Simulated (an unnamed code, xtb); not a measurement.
## Two isomers of C5H4F2

Structure a is `FC1=C(F)CC=C1`, a singlet and structure b is `C=C1C=C(F)[C@@H]1F`, a singlet. Both are isolated molecules in the gas phase, relaxed with B3LYP/def2-SVP.

Quicker runs give these differences E(b) − E(a): GFN2-xTB +117.4 kJ/mol; HF/STO-3G +140.7 kJ/mol (at GFN2-xTB geometries); r2SCAN-D4/def2-SVP +101.3 kJ/mol (at GFN2-xTB geometries).

Q: Estimate E(b) − E(a) at the level CCSD(T)/def2-SVP + ΔMP2/def2-TZVPP.

A: Calculated at CCSD(T)/def2-SVP + ΔMP2/def2-TZVPP: E(b) − E(a) = +90.5 kJ/mol, so structure a lies lower.

Level by level:

```json
{"level": "GFN2-xTB", "geometry": "GFN2-xTB", "E(b) − E(a) (kJ/mol)": "+117.4", "departure from the last row (kJ/mol)": "+26.9", "job, with rough time for the two": "optimisation"}
{"level": "HF/STO-3G", "geometry": "GFN2-xTB", "E(b) − E(a) (kJ/mol)": "+140.7", "departure from the last row (kJ/mol)": "+50.3", "job, with rough time for the two": "single point, 0.76 s"}
{"level": "r2SCAN-D4/def2-SVP", "geometry": "GFN2-xTB", "E(b) − E(a) (kJ/mol)": "+101.3", "departure from the last row (kJ/mol)": "+10.8", "job, with rough time for the two": "single point, 4 s"}
{"level": "B3LYP/def2-SVP", "geometry": "B3LYP/def2-SVP", "E(b) − E(a) (kJ/mol)": "+94.3", "departure from the last row (kJ/mol)": "+3.8", "job, with rough time for the two": "optimisation, 44 s"}
{"level": "HF/def2-SVP", "geometry": "B3LYP/def2-SVP", "E(b) − E(a) (kJ/mol)": "+91.0", "departure from the last row (kJ/mol)": "+0.5", "job, with rough time for the two": "part of the CCSD(T) run"}
{"level": "MP2/def2-SVP", "geometry": "B3LYP/def2-SVP", "E(b) − E(a) (kJ/mol)": "+100.4", "departure from the last row (kJ/mol)": "+10.0", "job, with rough time for the two": "part of the CCSD(T) run"}
{"level": "CCSD(T)/def2-SVP", "geometry": "B3LYP/def2-SVP", "E(b) − E(a) (kJ/mol)": "+95.9", "departure from the last row (kJ/mol)": "+5.4", "job, with rough time for the two": "single point"}
{"level": "CCSD(T)/def2-SVP + ΔMP2/def2-TZVPP", "geometry": "B3LYP/def2-SVP", "E(b) − E(a) (kJ/mol)": "+90.5", "departure from the last row (kJ/mol)": "", "job, with rough time for the two": "single point, 67 s"}
```

As drawn, both hold the same kinds of bond in the same numbers. Structure a has a 5-membered ring, b a 4-membered ring.

The levels shown agree on the order. The largest departure from CCSD(T)/def2-SVP + ΔMP2/def2-TZVPP is that of HF/STO-3G, 50.3 kJ/mol. The last row adds to CCSD(T) the change of the MP2 difference between the two basis sets, here −5.4 kJ/mol.

With thermal terms from frequencies at re-optimised GFN2-xTB minima (ideal gas, soft modes damped towards free rotors, one conformer each, 298.15 K, 1 atm): the zero-point term adds −2.7 kJ/mol; ΔH is +89.0 and ΔG +85.9 kJ/mol.

The correlated steps freeze 7 core orbitals. Mirror images aren't counted in ΔG. Run with the unnamed code, xtb 6.7.1; the last row on 2 threads of Intel(R) Xeon(R) Processor @ 2.70GHz on a shared host.
